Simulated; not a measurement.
All-electron atom: Tc+ in [Kr] 4d5 5s1. Method: Dirac Kohn-Sham, LDA (Slater exchange, Perdew-Wang correlation), spin-unpolarised, spherical densities, point nucleus; open shells are shared between the two j in proportion to 2j + 1; speed of light set to 116.481 atomic units (0.85 times the physical value, a model run); computed with a radial shooting solver on a logarithmic mesh with Libxc functionals.

Radial electron density D(r) = 4 pi r^2 rho(r):

```
   r/bohr * D(r) (the largest magnitude, 67.5, reaches the edge; | marks zero)
 0.004389 |         *
 0.005854 |              *
 0.007871 |                     *
  0.01058 |                             *
  0.01423 |                                     *
  0.01913 |                                           *
  0.02551 |                                            *
   0.0343 |                                         *
  0.04612 |                                     *
    0.062 |                                         *
  0.08336 |                                                  *
   0.1112 |                                                      *
   0.1495 |                                            *
    0.201 |                                  *
   0.2702 |                                      *
   0.3604 |                                        *
   0.4845 |                          *
   0.6514 |           *
   0.8758 |         *
    1.178 |        *
    1.571 |    *
    2.112 | *
    2.839 |*
    3.817 *
    5.132 *
    6.844 *
    9.202 *
```

D(r) has 4 maxima, at r = 0.0236, 0.105, 0.327, 0.949 bohr, and minima at 0.0480, 0.211, 0.802 bohr, inside which lie 2.06, 11.08, 29.35 electrons.

The calculation behind this took 0.16 s on one thread (processor not recorded).
